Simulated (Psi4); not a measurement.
Someone meant to run HF/def2-SV(P) in Psi4 on H₃Ga (SMILES [GaH3]), singlet, geometry from GFN2-xTB (such geometries of metal compounds can be far from the true shape).

The Psi4 input:
```
memory 2 GB

molecule {
0 1
  Ga    0.00000000   -0.00000000    0.00000000
  H     0.66218224   -0.42756453    1.35383279
  H    -0.30059287    1.51137788   -0.28202977
  H    -0.36158937   -1.08381336   -1.07180302

set basis def2-sv(p)

energy('scf')
print_variables()
```

What the program printed (banner, timings and long lists left out):

```
Traceback (most recent call last):
  File "psi4", line 375, in <module>

  File "<string>", line 15
SyntaxError: '{' was never closed

!--------------------------------!
!                                !
!  '{' was never closed          !
!                                !
!--------------------------------!
```

Task: What went wrong, and how is it mended?

Result: The molecule block isn't closed. The program stops before any SCF cycle: `SyntaxError: '{' was never closed`. Mend: close it with }.
```diff
+}
```
The mended run converges to -1924.70843 Eh.
